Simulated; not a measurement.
The gradient vanishes at this geometry of [W(O)F4]+ (point group Cs).

```xyz
6

W     -0.1749     0.1415    -0.1981
O      1.3966    -0.7430     1.2544
F     -1.1715     1.0561    -1.4174
F     -0.1354     1.4568     1.0555
F      0.9671    -0.6100    -1.3956
F     -0.8819    -1.3016     0.7013
```
Charge +1, spin multiplicity 4.

Problem. A frequency calculation with PBE/def2-TZVP with def2 ECPs, unrestricted follows. What does it show?

Solution. Minimum. Modes (cm⁻¹): 102, 104, 157, 163, 173, 216, 227, 261, 705, 734, 740, 752. At this level the state lies 74.1 kcal/mol above the end found at multiplicity 2. At this point <S²> = 3.76. Spin–orbit coupling is left out, which matters for heavy atoms.
